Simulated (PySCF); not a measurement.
CH₅NOSi.
SMILES: `C=N[SiH2]O`

Computed, not measured: MP2 and CCSD/aug-cc-pVDZ in PySCF, restricted Hartree–Fock reference, 8 core orbitals frozen, non-relativistic, gas phase, PBE0-D3(BJ)/def2-SVP geometry.

E(HF) = -459.08105 Eh.

Problem. How large is the problem?

Solution. 141 basis functions and 40 electrons; 8 orbitals frozen, which leaves o = 12 correlated occupied and v = 121 virtual orbitals. That is o·v = 1452 singles and o·v(o·v + 1)/2 = 1054878 distinct closed-shell doubles amplitudes before symmetry; the costliest CCSD step grows as o²v⁴ = 3.1 × 10^10.

Problem. What are the MP2 and CCSD correlation energies?

Solution. MP2 -0.6130 Eh and CCSD -0.6494 Eh, which gives totals of -459.69404 and -459.73047 Eh. That is 0.736 eV for each correlated electron at CCSD (1705 kJ/mol in all, 0.141 % of the total energy); MP2 gives 94.4 % of the CCSD value.

Problem. What is the T1 diagnostic?

Solution. 0.0138, below the customary warning level of 0.02. It is the norm of the spatial-orbital singles amplitudes over the root of the number of correlated electrons, so the norm is 0.068.

Problem. How does correlation change the dipole moment?

Solution. HF gives 1.55 D and CCSD (unrelaxed density) 1.23 D, a change of -0.32 D.

No triples correction and no basis-set extrapolation were made.

The job also held the EOM ionisation roots. On one thread, x86-64 server, on a shared host, this took 2.7 min.

Conformer computed: `[CH2:1]=[N:2][SiH2:3][OH:4]`: C1–N2–Si3–O4 124°, H–O4–Si3–N2 53°.

One conformer stands for the species.
